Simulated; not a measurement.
Gas-phase electronic energies from the program, PBE0-D4/def2-TZVP geometries. CCSD(T)/CBS is the MP2 limit (def2-TZVPP, def2-QZVPP) plus CCSD(T) − MP2 in def2-TZVPP, frozen cores. This one scheme is used for every species. DFT in def2-TZVPP. B3LYP here is the variant with VWN-RPA as its local correlation; programs differ in this. HSE06 is defined as in plane-wave codes. For Ge outer-core shells are correlated without core-valence functions, which leaves a few kJ/mol of doubt a bond. Scalar relativity is left out up to krypton. Each species was taken in one conformer, which may not be the lowest.

Reaction (hydrogenolysis of a Ge–S bond): `C[S][Ge][S]C` + H₂ → `C[S][GeH]` + CH₃SH

`C[S][Ge][S]C`:

```xyz
11

C    -0.032   -1.373   -2.057
S    -1.264   -2.024   -0.902
Ge   -1.250   -0.803    0.956
S     0.339    0.649    0.399
C     0.382    1.669    1.900
H    -0.264   -0.344   -2.328
H    -0.068   -1.999   -2.949
H     0.966   -1.418   -1.623
H    -0.346    1.324    2.636
H     1.380    1.619    2.335
H     0.157    2.701    1.633
```

H₂:

Z-matrix (Å, degrees):
```
H
H 1 0.746
```

`C[S][GeH]`:

Cartesian coordinates in Å:
```
C 0.102 -1.091 -0.266
S 0.698 0.397 0.578
Ge -0.796 1.913 0.063
H -0.820 -0.888 -0.812
H -0.079 -1.870 0.474
H 0.867 -1.435 -0.962
H 0.026 2.973 0.924
```

CH₃SH:

Z-matrix (Å, degrees):
```
C
S 1 1.806
H 1 1.089 2 111.5
H 1 1.089 2 111.5 3 -123.8
H 1 1.090 2 106.2 3 118.1
H 2 1.342 1 97.1 3 61.9
```

| level | ΔE (kJ/mol) | difference from CCSD(T)/CBS |
| --- | --- | --- |
| LDA (SPW92) | 85.9 | 2.6 |
| B97M-V | 73.4 | -9.9 |
| r2SCANh-D4 | 86.2 | 2.9 |
| HSE06-D4 | 82.9 | -0.4 |
| ωB97X-V | 73.1 | -10.2 |
| PBE-QIDH | 79.3 | -4.0 |
| PBE | 79.8 | -3.5 |
| PBE0 | 73.4 | -9.9 |
| B3LYP | 67.1 | -16.2 |
| r2SCANh | 83.2 | -0.1 |
| HF/def2-SVP | 39.0 | -44.3 |
| MP2/def2-SVP | 76.1 | -7.2 |
| CCSD/def2-SVP | 56.5 | -26.8 |
| MP2/def2-TZVPP | 92.0 | 8.7 |
| MP2/def2-QZVPP | 95.5 | 12.2 |
| CCSD/CBS(def2) | 73.8 | -9.5 |
| CCSD(T)/CBS | 83.3 | 0 |

Largest T1 diagnostic among the species: 0.015.

From PBE to PBE0 (25 % exact exchange), in def2-TZVPP and without D4, ΔE moves by −6.5 kJ/mol. The D4 term adds +17.3 kJ/mol with B3LYP and +9.4 kJ/mol with PBE0; it sums over pairs of atoms, weighted by their polarisabilities, and B3LYP, whose exchange is more repulsive, gets the larger term.

CCSD(T)/CBS has its own doubt, a few kJ/mol and more with outer-core shells, so smaller differences from it don't rank the levels.

Wall-clock times of runs on species here (2 to 11 atoms): CCSD(T)/def2-SVP single point (4 runs), 0.1 to 5.5 s each on 2 to 4 threads, plus one NVIDIA H100 GPU for one of the runs; wB97X-V/def2-TZVPP single point (4 runs), 0.15 to 5.5 s each on 2 to 4 threads, plus one NVIDIA H100 GPU for one of the runs; CCSD(T)/def2-TZVPP single point (4 runs), 0.1 to 20 s each on 2 to 4 threads, plus one NVIDIA H100 GPU for one of the runs; PBE0-D4/def2-TZVP vibrational analysis (4 runs), 0.15 s to 2.8 min each on 2 to 4 threads, plus one NVIDIA H100 GPU for one of the runs. They ran on various AMD EPYC, Arm Neoverse and Intel Xeon processors (where recorded). Some hosts and some GPUs were shared, and the program was a development build.
